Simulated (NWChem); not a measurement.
Molecule: CH$_{4}$N$_{2}$OSi; SMILES N[Si@@H]1OC=N1

```xyz
9

N     -0.0874     1.8452    -0.5120
Si    -0.1725     0.4027     0.3648
N     -1.0331    -0.9798    -0.3376
C      0.1145    -1.5544    -0.2695
O      1.1330    -0.7843     0.1843
H      0.0879     2.7437    -0.0811
H     -0.0659     1.8777    -1.5240
H     -0.3584     0.7318     1.7963
H      0.3568    -2.5982    -0.5286
```
Atoms are numbered in this order, from 1.

Program: NWChem. Geometry: optimised at PBE0/def2-SVP. Level: M06-2X/def2-SVP with SMD (1 M gas to 1 M solution), gas-phase geometry. Reactions with the solvent are ignored.

```tsv
solvent	dielectric constant	solvation free energy (kcal/mol)	cavity-dispersion-structure term (kcal/mol)	dipole in solution (D)
water	78.4	-7.9	3.0	3.14
acetone	20.5	-7.6	1.3	3.16
cyclohexane	2.02	-3.1	1.3	2.89
1-propanol	20.5	-7.4	2.7	3.12
```
